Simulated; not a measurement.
`[CH3][GeH]([F])[F]` + `N#[C][GaH][F]` → `[CH3][Ge]([F])([F])[C]#N` + `[F][GaH2]`  (redistribution)

Gas-phase electronic energies from the program, PBE0-D4/def2-TZVP geometries. CCSD(T)/CBS adds triple-zeta CCSD(T) − MP2 to the extrapolated MP2 energy (def2 sets, frozen cores). Functionals use def2-TZVPP. B3LYP here is the variant with VWN-RPA as its local correlation; programs differ in this. HSE06 is defined as in plane-wave codes. For Ga, Ge outer-core shells are correlated without core-valence functions, which leaves a few kJ/mol of doubt a bond. Scalar relativity is left out up to krypton.

| level | ΔE (kcal/mol) | difference from CCSD(T)/CBS |
| --- | --- | --- |
| LDA (SPW92) | 5.7 | -1.3 |
| PBE-D4 | 5.7 | -1.3 |
| revPBE-D4 | 5.5 | -1.5 |
| BLYP-D4 | 5.8 | -1.2 |
| r2SCAN-D4 | 6.1 | -0.9 |
| B97M-V | 4.9 | -2.1 |
| PBE0-D4 | 6.1 | -0.9 |
| B3LYP-D4 | 6.1 | -0.9 |
| r2SCANh-D4 | 6.2 | -0.8 |
| HSE06-D4 | 6.1 | -0.9 |
| BHLYP-D4 | 6.5 | -0.5 |
| CAM-B3LYP-D4 | 6.3 | -0.7 |
| ωB97X-V | 6.3 | -0.7 |
| ωB97M-V | 6.2 | -0.8 |
| B2PLYP | 6.6 | -0.4 |
| PBE-QIDH | 6.6 | -0.4 |
| revPBE | 6.3 | -0.7 |
| BLYP | 6.5 | -0.5 |
| r2SCAN | 6.2 | -0.8 |
| PBE0 | 6.4 | -0.6 |
| r2SCANh | 6.3 | -0.7 |
| r2SCAN0 | 6.5 | -0.5 |
| HSE06 | 6.4 | -0.6 |
| BHLYP | 6.9 | -0.1 |
| CAM-B3LYP | 6.7 | -0.3 |
| LC-ωPBE | 6.7 | -0.3 |
| RPA@PBE/def2-TZVPP | 6.1 | -0.9 |
| HF/def2-SVP | 7.8 | 0.8 |
| MP2/def2-SVP | 6.6 | -0.4 |
| CCSD/def2-SVP | 6.8 | -0.2 |
| CCSD(T)/def2-SVP | 6.6 | -0.4 |
| HF/def2-TZVPP | 7.4 | 0.4 |
| MP2/def2-TZVPP | 6.5 | -0.5 |
| SCS-MP2/def2-TZVPP | 6.6 | -0.4 |
| CCSD/def2-TZVPP | 6.6 | -0.4 |
| CCSD(T)/def2-TZVPP | 6.4 | -0.6 |
| HF/def2-QZVPP | 7.4 | 0.4 |
| SCS-MP2/def2-QZVPP | 6.9 | -0.1 |
| HF/CBS(def2) | 7.4 | 0.4 |
| CCSD/CBS(def2) | 7.2 | 0.2 |
| CCSD(T)/CBS | 7.0 | 0 |

Problem. What do rigid-rotor, harmonic-oscillator terms from PBE0-D4/def2-TZVP frequencies (298.15 K, 1 bar) make of the CCSD(T)/CBS value? (Best estimate.)

Solution. The program gave: ΔZPE = -0.7 kcal/mol, ΔH = +6.5 kcal/mol, ΔS = -10 J/(mol·K), ΔG = +7.2 kcal/mol.

Largest T1 diagnostic among the species: 0.015.

In def2-TZVPP, CCSD(T) changes the Hartree–Fock value by −1.0 kcal/mol (the triples alone add −0.2 kcal/mol) and MP2 changes it by −0.8 kcal/mol. Leaving LDA and LC-ωPBE aside and taking each functional with its dispersion term where it has one, the values spread over 1.7 kcal/mol, from B97M-V to B2PLYP.

CCSD(T)/CBS has its own doubt, a few kJ/mol and more with outer-core shells, so smaller differences from it don't rank the levels.

Wall times of runs on species here (4 to 9 atoms): revPBE-D4/def2-TZVPP single point (4 runs), 1 to 2.7 s each on 2 to 4 threads; HSE06-D4/def2-TZVPP single point (2 runs), 1.9 to 3.7 s each on 2 threads; B3LYP-D4/def2-TZVPP single point (4 runs), 1.9 to 5.5 s each on 2 to 4 threads; CCSD(T)/def2-SVP single point (4 runs), 2.2 to 13 s each on 2 to 4 threads; wB97M-V/def2-TZVPP single point (4 runs), 4.6 to 13 s each on 2 to 4 threads; PBE0-D4/def2-TZVP vibrational analysis (4 runs), 27 s to 3.1 min each on 2 to 4 threads. The processor was Arm Neoverse V1 (where recorded). Some hosts were shared with other jobs. The program was a development build.
